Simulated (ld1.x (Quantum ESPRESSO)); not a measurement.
**Logarithmic derivatives: Dy (Z = 66), TM**

Dy (Z = 66), norm-conserving Troullier–Martins (Kleinman–Bylander form), made with ld1.x (Quantum ESPRESSO) 7.5 (LDA (PZ), scalar-relativistic). Core [Kr] 4d10, reference 4f9 5s2 5p6 5d1 6s2 6p0. Waves: 5s (bound): rc 2.25 bohr; 5p (bound): rc 1.35 bohr; 5d (bound): rc 2.65 bohr; 4f (bound): rc 0.60 bohr. Local part: the f channel. Core correction: none.

Occupied shells without a wave of their own: 6s. They enter only through the test configuration that unscreens the potential.

The phase is arctan(r·u′/u) with u = r·R(r), unwrapped; energies in Ry, scanned from -6 to 5 Ry. A pole is an energy at which the radial function vanishes at the test radius. The pseudo phase is shifted by a multiple of π to meet the all-electron one at the reference energy, and phase errors are pseudo minus all-electron; the curves can meet again beyond the range given. Levels narrower than the energy grid can be missing from the lists of poles.

Question: For each channel, where are the poles, and over which energies does the pseudopotential scatter like the atom?

Answer:

```tsv
channel	radius (bohr)	reference energy (Ry)	poles, all-electron	poles, pseudo	unbroken range about the reference energy with phases within 0.05 rad	phase error 1 Ry above the reference energy (rad)
s	2.91	-3.89	-3.85, 2.31	-3.85, 1.75	below -0.8	-0.001
p	2.91	-2.10	-1.97, 3.68	-1.97, 0.43, 4.07	below -0.3	-0.004
d	2.91	-0.18	0.55	0.55	below 2.3	-0.002
f	2.91	-0.69	-0.67, 3.42	-0.67, 3.42	above -0.7	+0.000
```

A Bessel basis up to 400 Ry misses an occupied level by 0.24 Ry, so cutoffs were not judged. Note: ghost states, extra bound levels that the all-electron valence spectrum of the same l lacks: s at -1787.5 eV, p at -1372.5 eV, d at -543.2 eV, s at -293.9 eV (other channels not judged). The potential misses its own reference levels by up to 0.4 eV.

Phases in the p channel:

| E (Ry) | all-electron | pseudo |
| --- | --- | --- |
| -6.00 | 1.420 | 1.420 |
| -5.48 | 1.411 | 1.411 |
| -4.96 | 1.401 | 1.401 |
| -4.44 | 1.387 | 1.387 |
| -3.92 | 1.370 | 1.370 |
| -3.40 | 1.343 | 1.343 |
| -2.88 | 1.292 | 1.292 |
| -2.36 | 1.006 | 1.005 |
| -1.84 | -1.660 | -1.661 |
| -1.32 | -1.785 | -1.788 |
| -0.80 | -1.866 | -1.875 |
| -0.28 | -1.979 | -2.024 |
| 0.24 | -2.217 | -3.292 |
| 0.76 | -2.947 | -5.253 |
| 1.28 | -4.025 | -6.494 |
| 1.80 | -4.407 | -7.383 |
| 2.32 | -4.555 | -7.627 |
| 2.84 | -4.634 | -7.734 |
| 3.36 | -4.687 | -7.796 |
| 3.88 | -4.727 | -7.840 |
| 4.40 | -4.763 | -7.876 |
| 4.92 | -4.800 | -7.909 |

Run time: the run behind this took 7.2 s of wall time on one thread (processor not recorded).
